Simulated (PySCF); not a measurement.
AlFH4Si. Atoms are numbered in the order given.

```xyz
7

Al     0.1336    -0.6934    -0.6264
F     -1.4175    -0.7468    -1.2139
H      1.1494    -1.7141    -1.2674
Si     0.5650     0.9626     1.1291
H      0.3087     2.3378     0.6286
H      1.9726     0.9014     1.5993
H     -0.3206     0.7341     2.2997
```
Charge 0, spin multiplicity 1.

Geometry: B3LYP-D3(BJ)/def2-TZVP.

Computed with HF/def2-TZVPD (PySCF).

Mulliken values depend strongly on the basis, most of all with diffuse functions as here. ESP charges are fitted to the potential on shells at 1.4 to 2.0 van der Waals radii. Atomic charges (e):

```csv
atom,ESP fit,IAO,Mulliken,meta-Löwdin
Al1,1.03,1.04,0.82,0.91
F2,-0.49,-0.64,-0.42,-0.62
H3,-0.32,-0.26,-0.18,-0.19
Si4,-0.22,0.31,-0.13,0.26
H5,0.01,-0.15,-0.03,-0.12
H6,-0.02,-0.15,-0.02,-0.12
H7,0.01,-0.15,-0.03,-0.12
```
